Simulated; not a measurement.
Species: the chromium ion Cr4+. Configuration: [Ne] 3s1 3p6 3d3 (not the ground configuration).

Calculated with a radial shooting solver on a logarithmic mesh with Libxc functionals: non-relativistic Kohn-Sham, PBE, spin-polarised, spherical densities, point nucleus; open shells are filled with parallel spins first.

Energy parts (eV):
| part | energy |
|---|---|
| total | -28239.156 |
| kinetic | 28218.336 |
| electron-nucleus | -65878.231 |
| Hartree | 10687.497 |
| exchange-correlation | -1266.758 |

Orbitals (lengths in bohr, moments of r in powers of bohr; <r^-3> diverges for s and p1/2; r(max) is where P^2 peaks; r(90%) holds 90 % of the orbital's charge):
| orbital | occ. | eigenvalue (eV) | r(90%) | <r^-3> | <r> | r(max) |
|---|---|---|---|---|---|---|
| 1s up | 1 | -5899.952 | 0.114 | - | 0.06419 | 0.04224 |
| 1s down | 1 | -5899.446 | 0.114 | - | 0.06419 | 0.04224 |
| 2s up | 1 | -723.4965 | 0.459 | - | 0.2961 | 0.2461 |
| 2s down | 1 | -721.3955 | 0.458 | - | 0.2956 | 0.2460 |
| 2p up | 3 | -624.5689 | 0.428 | 350.7 | 0.2610 | 0.1988 |
| 2p down | 3 | -622.8559 | 0.427 | 351.9 | 0.2605 | 0.1986 |
| 3s up | 1 | -134.7080 | 1.30 | - | 0.8785 | 0.7730 |
| 3s down | 0 | -128.9045 | 1.32 | - | 0.8848 | 0.7751 |
| 3p up | 3 | -106.5036 | 1.39 | 46.32 | 0.9131 | 0.7832 |
| 3p down | 3 | -100.8999 | 1.41 | 45.29 | 0.9230 | 0.7863 |
| 3d up | 3 | -61.2549 | 1.62 | 4.626 | 0.9997 | 0.7577 |
| 3d down | 0 | -56.0944 | 1.69 | 4.467 | 1.030 | 0.7666 |

The highest occupied level is 3d up at -61.255 eV. The configuration is held as typed, so some empty levels lie below it. The density falls to 0.001 e/bohr^3 at r = 2.57 bohr. Virial ratio -V/T = 2.00074. The electron density at the nucleus is 9275 e/bohr^3. The spin density at the nucleus is 55.66 e/bohr^3 (1s 0.42, 2s -1.15, 3s 56.40), a Fermi contact field of 2.92e+03 T. Spin moment in Bohr magnetons: 4. Summed over all electrons, <r^2> = 11.16 bohr^2, which gives a Langevin (diamagnetic) susceptibility term of -8.84 x 10^-6 cm^3/mol.

Time and hardware: the calculation behind this took 0.11 s of wall time on one thread (processor not recorded).
